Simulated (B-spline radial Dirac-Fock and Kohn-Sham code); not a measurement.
# X-ray lines that fill the 3d5/2 vacancy in Cf⁵⁺

System: Cf⁵⁺, 1s2 2s2 2p6 3s2 3p6 3d10 4s2 4p6 4d10 4f14 5s2 5p6 5d10 5f7 6s2 6p6, inside a Watson sphere of charge -5 and radius 2 Å (a model of the Madelung potential; inside it an electron's potential energy is raised by 36.0 eV).

Method: independent-particle radiative and Coulomb Auger rates from relativistic LDA hole-state orbitals, with Dirac-Fock energies. Computed with a B-spline atomic structure program.

```tsv
line	multipole	energy (eV)	width (meV)	share (%)
Mζ1 (M5-N3)	E1	2952.7	6.50	2.57
Mα2 (M5-N6)	E1	3711.5	11.2	4.42
Mα1 (M5-N7)	E1	3727.4	219	86.7
M5-O3	E1	3992.4	1.60	0.632
M5-P3	E1	4244.2	0.309	0.122
M5-O6	E1	4252.9	0.679	0.268
M5-O7	E1	4254.8	13.3	5.27
```

The listed lines hold 100.0 % of the radiative rate. The radiative width is 0.253 eV in the length form and 0.254 eV in the velocity form; the two differ because the transition energies are not eigenvalue differences of the potential that gave the orbitals.
